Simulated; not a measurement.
Reaction (redistribution): `FC(F)(F)C1=CC(C(F)(F)F)=[O+][In-]([F])([F])[O]1` + `OBF` → `[F][InH][F]` + `O[B-]1(F)OC(C(F)(F)F)=CC(C(F)(F)F)=[O+]1`

Isolated molecules relaxed with PBE0-D4/def2-TZVP; ΔE leaves out vibrations. CBS: MP2 limit from def2 TZ/QZ plus the TZ coupled-cluster correction, frozen cores. This one scheme is used for every species. Functionals use def2-TZVPP. HSE06 is defined as in plane-wave codes. Elements past krypton have def2 core potentials. For In outer-core shells are correlated without core-valence functions, which leaves a few kJ/mol of doubt a bond. One conformer a species, not always the lowest.

```json
{"level": "BLYP-D4", "ΔE (kcal/mol)": "-0.4", "difference from CCSD(T)/CBS": "-3.7"}
{"level": "PBE0-D4", "ΔE (kcal/mol)": "-3.4", "difference from CCSD(T)/CBS": "-6.7"}
{"level": "CAM-B3LYP-D4", "ΔE (kcal/mol)": "-1.6", "difference from CCSD(T)/CBS": "-4.9"}
{"level": "ωB97M-V", "ΔE (kcal/mol)": "-2.2", "difference from CCSD(T)/CBS": "-5.5"}
{"level": "r2SCAN", "ΔE (kcal/mol)": "-2.9", "difference from CCSD(T)/CBS": "-6.2"}
{"level": "r2SCANh", "ΔE (kcal/mol)": "-3.0", "difference from CCSD(T)/CBS": "-6.3"}
{"level": "HSE06", "ΔE (kcal/mol)": "-3.6", "difference from CCSD(T)/CBS": "-6.9"}
{"level": "RPA@PBE/def2-TZVPP", "ΔE (kcal/mol)": "1.7", "difference from CCSD(T)/CBS": "-1.6"}
{"level": "SCS-MP2/def2-QZVPP", "ΔE (kcal/mol)": "4.2", "difference from CCSD(T)/CBS": "0.9"}
{"level": "MP2/CBS(def2)", "ΔE (kcal/mol)": "3.8", "difference from CCSD(T)/CBS": "0.5"}
{"level": "CCSD(T)/CBS", "ΔE (kcal/mol)": "3.3", "difference from CCSD(T)/CBS": "0"}
```

Largest T1 diagnostic among the species: 0.017.

In def2-TZVPP, CCSD(T) changes the Hartree–Fock value by −4.7 kcal/mol (the triples alone add −0.1 kcal/mol) and MP2 changes it by −4.2 kcal/mol. Leaving LDA and LC-ωPBE aside and taking each functional with its dispersion term where it has one, the values, not all of them listed here, spread over 4.7 kcal/mol, from PBE-D4 to BHLYP-D4. LDA lies −8.5 kcal/mol from PBE without D4.

CCSD(T)/CBS has its own doubt, a few kJ/mol and more with outer-core shells, so smaller differences from it don't rank the levels.

Wall-clock times of runs on species here (4 to 18 atoms): BLYP-D4/def2-TZVPP single point (4 runs), 1.6 to 3.2 s each on 2 to 11 threads, plus one NVIDIA H100 GPU for 2 of the runs; PBE0-D4/def2-TZVPP single point (4 runs), 1.6 to 4.1 s each on 2 to 11 threads, plus one NVIDIA H100 GPU for 2 of the runs; wB97M-V/def2-TZVPP single point (4 runs), 4.7 to 9 s each on 2 to 11 threads, plus one NVIDIA H100 GPU for 2 of the runs; CCSD(T)/def2-QZVPP single point, 80 s on 2 threads. The processor was AMD EPYC 7R13 (where recorded). Some hosts were shared, so the times are rough. The program was a development build.
